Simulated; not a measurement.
Reactions of CH$_{6}$AlFOSi, SMILES `[OH][Al]([F])[CH2][SiH3]`.

Computed with an electronic-structure code on PBE0-D4/def2-TZVP structures; ΔE is electronic, products minus reactants. CBS: MP2 limit from def2 TZ/QZ plus the TZ coupled-cluster correction, frozen cores. This one scheme is used for every species. Functionals use def2-TZVPP. Elements past krypton have def2 core potentials. For Br, Ge, Sn outer-core shells are correlated without core-valence functions, which leaves a few kJ/mol of doubt a bond. Scalar relativity is left out up to krypton. One conformer a species, not always the lowest. Close contacts that the SMILES don't draw, and that count in the energies: H···Al 2.00 Å in `C[SiH]([AlH2])N[SiH3]`.

```json
{"reaction": "`[OH][Al]([F])[CH2][SiH3]` + `C[N]([SiH3])[GeH3]` → `[SiH3][N]([SiH3])[GeH3]` + `C[CH2][Al]([OH])[F]`", "CCSD(T)/CBS(def2) (kcal/mol)": "-17.8"}
{"reaction": "`[OH][Al]([F])[CH2][SiH3]` + `N=CF` → `F/C=N/[SiH3]` + `[CH3][Al]([OH])[F]`", "CCSD(T)/CBS(def2) (kcal/mol)": "?"}
{"reaction": "`[OH][Al]([F])[CH2][SiH3]` + `C[SiH](O)O` → `C[SiH](O)O[SiH3]` + `[CH3][Al]([OH])[F]`", "CCSD(T)/CBS(def2) (kcal/mol)": "-23.0"}
{"reaction": "`[OH][Al]([F])[CH2][SiH3]` + H–F → `[OH][Al]([F])[F]` + `C[SiH3]`", "CCSD(T)/CBS(def2) (kcal/mol)": "?"}
{"reaction": "`[OH][Al]([F])[CH2][SiH3]` + `C[S][Sn][OH]` → `C[S][Sn][O][SiH3]` + `[CH3][Al]([OH])[F]`", "CCSD(T)/CBS(def2) (kcal/mol)": "?"}
{"reaction": "`[OH][Al]([F])[CH2][SiH3]` + H₂S → `[OH][Al]([F])[SH]` + `C[SiH3]`", "CCSD(T)/CBS(def2) (kcal/mol)": "-21.8"}
{"reaction": "`[OH][Al]([F])[CH2][SiH3]` + `BC(=C)Br` → `[OH][Al]([F])[Br]` + `BC(=C)C[SiH3]`", "CCSD(T)/CBS(def2) (kcal/mol)": "-35.5"}
{"reaction": "`[OH][Al]([F])[CH2][SiH3]` + `C[SiH](N)[AlH2]` → `C[SiH]([AlH2])N[SiH3]` + `[CH3][Al]([OH])[F]`", "CCSD(T)/CBS(def2) (kcal/mol)": "-16.0"}
{"reaction": "`[OH][Al]([F])[CH2][SiH3]` + NH₃ → `[NH2][Al]([OH])[F]` + `C[SiH3]`", "CCSD(T)/CBS(def2) (kcal/mol)": "-16.3"}
{"reaction": "`[OH][Al]([F])[CH2][SiH3]` + `F[SiH2]O[SiH3]` → `F[SiH2]O[SiH2][SiH3]` + `[CH3][Al]([OH])[F]`", "CCSD(T)/CBS(def2) (kcal/mol)": "3.2"}
```

Question: Fill in the missing values. (An estimate is asked.)

Answer: Computed: `[OH][Al]([F])[CH2][SiH3]` + `N=CF` → `F/C=N/[SiH3]` + `[CH3][Al]([OH])[F]`: -9.2 kcal/mol; `[OH][Al]([F])[CH2][SiH3]` + H–F → `[OH][Al]([F])[F]` + `C[SiH3]`: -37.7 kcal/mol; `[OH][Al]([F])[CH2][SiH3]` + `C[S][Sn][OH]` → `C[S][Sn][O][SiH3]` + `[CH3][Al]([OH])[F]`: -24.1 kcal/mol.

Largest T1 diagnostic: 0.016, for `C[S][Sn][OH]`.

Wall times of runs on species here (2 to 15 atoms): PBE0-D4/def2-TZVPP single point (25 runs), 0.15 to 20 s each on 2 to 4 threads, plus one NVIDIA H100 GPU for 3 of the runs; PBE0-D4/def2-TZVP relaxation (25 runs), 0.6 s to 3 min each on 2 to 4 threads, plus one NVIDIA H100 GPU for 3 of the runs; CCSD(T)/def2-TZVPP single point (25 runs), 0.25 s to 8.2 min each on 2 to 4 threads, plus one NVIDIA H100 GPU for 5 of the runs; PBE0-D4/def2-TZVP vibrational analysis (19 runs), 1.2 s to 9.5 min each on 2 to 4 threads. They ran on various AMD EPYC, Arm Neoverse and Intel Xeon processors (where recorded). Some hosts and some GPUs were shared, so the times are rough. The program was a development build.
